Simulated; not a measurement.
Reaction (redistribution): `O[Si](O)(F)[SiH3]` + `C=C[SiH2]C=N` → `C=C[SiH2][Si](O)(O)F` + `N=C[SiH3]`

Gas-phase electronic energies from the program, PBE0-D4/def2-TZVP geometries. CCSD(T)/CBS adds triple-zeta CCSD(T) − MP2 to the extrapolated MP2 energy (def2 sets, frozen cores). Functionals use def2-TZVPP. B3LYP here is the variant with VWN-RPA as its local correlation; programs differ in this. Each species was taken in one conformer, which may not be the lowest.

| level | ΔE (kJ/mol) | difference from CCSD(T)/CBS |
| --- | --- | --- |
| PBE-D4 | 2.9 | -1.6 |
| PBE0-D4 | 3.6 | -0.9 |
| B3LYP-D4 | 2.9 | -1.6 |
| B3LYP | 6.4 | 1.9 |
| HF/def2-TZVPP | 7.8 | 3.3 |
| CCSD/def2-TZVPP | 4.9 | 0.4 |
| CCSD(T)/def2-TZVPP | 4.2 | -0.3 |
| MP2/def2-QZVPP | 4.6 | 0.1 |
| SCS-MP2/def2-QZVPP | 4.9 | 0.4 |
| MP2/CBS(def2) | 4.7 | 0.2 |
| CCSD(T)/CBS | 4.5 | 0 |

Largest T1 diagnostic among the species: 0.013.

In def2-TZVPP, CCSD(T) changes the Hartree–Fock value by −3.6 kJ/mol (the triples alone add −0.7 kJ/mol) and MP2 changes it by −3.4 kJ/mol. The D4 term adds −3.5 kJ/mol with B3LYP and −2.1 kJ/mol with PBE0; it sums over pairs of atoms, weighted by their polarisabilities, and B3LYP, whose exchange is more repulsive, gets the larger term.

CCSD(T)/CBS has its own doubt, a few kJ/mol and more with outer-core shells, so smaller differences from it don't rank the levels.

Wall times of runs on species here (8 to 14 atoms): PBE-D4/def2-TZVPP single point (4 runs), 1.6 to 6.5 s each on 2 to 4 threads, plus one NVIDIA H100 GPU for one of the runs; PBE0-D4/def2-TZVP vibrational analysis (2 runs), 52 s to 1.9 min each on 2 to 4 threads. They ran on various AMD EPYC and Arm Neoverse processors (where recorded). Some hosts and some GPUs were shared with other jobs. The program was a development build.
